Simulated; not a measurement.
All-electron atom: Ds in [Rn] 5f14 6d9 7s1 (a chosen configuration; the ground configuration is not known). Calculated with a radial shooting solver on a logarithmic mesh with Libxc functionals: non-relativistic Kohn-Sham, TPSS, spin-polarised, spherical densities, point nucleus; open shells are filled with parallel spins first (spin-orbit coupling, left out, can overturn this in heavy ions); meta-GGA in the generalised Kohn-Sham scheme; relativity is left out, which matters for an element this heavy.

Unscreened Slater integrals over Kohn-Sham orbitals (hartree). They are taken over the spin-up orbitals. Empty in this configuration: 7p.

integral,value
"F0(7s,7s)",0.24609
"F0(7s,6d)",0.30067
"G2(7s,6d)",0.053845
"F0(7s,6p)",0.31178
"G1(7s,6p)",0.015591
"F0(7s,6s)",0.31390
"G0(7s,6s)",0.0095531
"F0(7s,7p)",0.19257
"G1(7s,7p)",0.11055
"F0(6d,6d)",0.49052
"F2(6d,6d)",0.25607
"F4(6d,6d)",0.16982
"F0(6d,6p)",0.56008
"F2(6d,6p)",0.28162
"G1(6d,6p)",0.33711
"G3(6d,6p)",0.21043
"F0(6d,6s)",0.57534
"G2(6d,6s)",0.23817
"F0(6d,7p)",0.21356
"F2(6d,7p)",0.051517
"G1(6d,7p)",0.020832
"G3(6d,7p)",0.015986
"F0(6p,6p)",0.67310
"F2(6p,6p)",0.36964
"F0(6p,6s)",0.70189
"G1(6p,6s)",0.48829
"F0(6p,7p)",0.21742
"F2(6p,7p)",0.033731
"G0(6p,7p)",0.0043456
"G2(6p,7p)",0.0059371
"F0(6s,6s)",0.73571
"F0(6s,7p)",0.21820
"G1(6s,7p)",0.0064469
"F0(7p,7p)",0.16347
"F2(7p,7p)",0.082618

Derived for the open shells (J is the average intra-shell exchange parameter used in DFT+U). 6d: Racah B = F2/49 - 5 F4/441 = 0.003301 hartree, C = 35 F4/441 = 0.01348 hartree, C/B = 4.08, F4/F2 = 0.663, J = (F2 + F4)/14 = 0.03042 hartree.

The calculation behind this needed 0.22 s of wall time on one thread (processor not recorded).
